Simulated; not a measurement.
The numbers below are computed, except where a source is named.
Mg+, configuration [Ne] 3p1 (not the ground configuration).

Code: a radial shooting solver on a logarithmic mesh with Libxc functionals. Model: non-relativistic Kohn-Sham, SCAN, spin-polarised, spherical densities, point nucleus; open shells are filled with parallel spins first; meta-GGA in the generalised Kohn-Sham scheme.

Energy parts (Ry):
part                      energy
total                 -399.27100
kinetic                398.61173
electron-nucleus      -948.36690
Hartree                182.94362
exchange-correlation   -32.45946

Orbitals (lengths in bohr, moments of r in powers of bohr; <r^-3> diverges for s and p1/2; r(90%) holds 90 % of the orbital's charge):
\begin{tabular}{lrrrrr}
orbital & occ. & eigenvalue (Ry) & <r^-3> & <r^4> & r(90%) \\ \hline
1s up & 1 & -93.88390 & - & 0.001389 & 0.234 \\
1s down & 1 & -93.87890 & - & 0.001388 & 0.234 \\
2s up & 1 & -6.87905 & - & 0.6373 & 1.10 \\
2s down & 1 & -6.87640 & - & 0.6386 & 1.10 \\
2p up & 3 & -4.33540 & 25.55 & 0.8398 & 1.16 \\
2p down & 3 & -4.32777 & 25.55 & 0.8223 & 1.16 \\
3p up & 1 & -0.59671 & 1.098 & 305.6 & 5.21 \\
\end{tabular}

The highest occupied level is 3p up at -8.119 eV. The density falls to 0.001 e/bohr^3 at r = 4.17 bohr.

Time and hardware: the calculation behind this took 0.12 s (wall time) on one thread (processor not recorded).
